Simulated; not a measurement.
The numbers below are computed, except where a source is named.
Exchange energies: the exact (Fock) value of the Kohn-Sham orbitals and density-functional approximations, in hartree. Species: Pr12+ [Kr] 4d10 5s1; S6+ [Ne]; Al+ [Ne] 3s2; Fr [Rn] 7s1; As15+ [Ar]. Code: a radial shooting solver on a logarithmic mesh with Libxc functionals. Model: non-relativistic Kohn-Sham, LDA (Slater exchange, Perdew-Wang correlation), spin-polarised, spherical densities, point nucleus. Every spin shell is full or empty, so the densities are truly spherical. Functionals are evaluated on that one density, not self-consistently.

functional,Pr12+,S6+,Al+,Fr,As15+
exact,-199.201,-22.6507,-17.8134,-394.238,-65.4332
LDA,-189.89,-20.728,-16.320,-379.66,-60.984
B88,-199.22,-22.615,-17.838,-394.34,-65.495
PW86,-198.64,-22.712,-17.951,-392.45,-65.624
AM05,-190.55,-20.998,-16.524,-380.37,-61.488
SOGGA,-194.80,-21.779,-17.172,-387.22,-63.444
B86b,-199.12,-22.620,-17.860,-394.07,-65.500
r2SCAN,-198.91,-22.664,-17.830,-393.33,-65.424
TASK,-194.98,-22.107,-17.281,-387.18,-63.635
MVS,-199.31,-22.606,-17.781,-394.35,-65.329

Cost: 5 timed runs behind this took 0.15 to 0.45 s of wall time each (median 0.18 s), on one thread (processor not recorded).
